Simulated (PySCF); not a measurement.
# Vibration and rotation of AtF

RHF-CCSD(T) constants of AtF, ¹Σ⁺ (singlet), closed shell (At def2-SVPD with ECP60, F def2-SVPD; scalar-relativistic core potentials (PySCF 2.14); masses 209.9871 and 18.9984 u):

* ωe: 562.6 cm⁻¹
* ωexe: 2.69 cm⁻¹
* Be: 0.22805 cm⁻¹
* αe: 0.00135 cm⁻¹
* De to At + F: 2.67 eV

(1) What force constant and bond length do these constants imply?

(2) Estimate the centrifugal constant D from the Kratzer relation and find the Dunham coefficient a1.

Correlated steps freeze 5 core orbitals. Correlated levels converge slowly with the basis: in double zeta they bind strong bonds too weakly, by up to about 1 eV, and carry superposition errors of some tenths. Spin–orbit coupling is left out, which matters for elements this heavy, above all for dissociation energies. Where the molecule has an RHF reference, its open-shell atoms are computed with UHF.

## Answers

(1) Reduced mass μred = 17.422 u; k = 5.8918×10⁻⁷·μred·ωe² (u, cm⁻¹, mdyn/Å) = 3.25 mdyn/Å; Re = √(16.8576/(μred·Be)) (u, cm⁻¹, Å) = 2.060 Å.

(2) D = 4Be³/ωe² = 1.5e-07 cm⁻¹; a1 = −1 − αeωe/(6Be²) = -3.43.
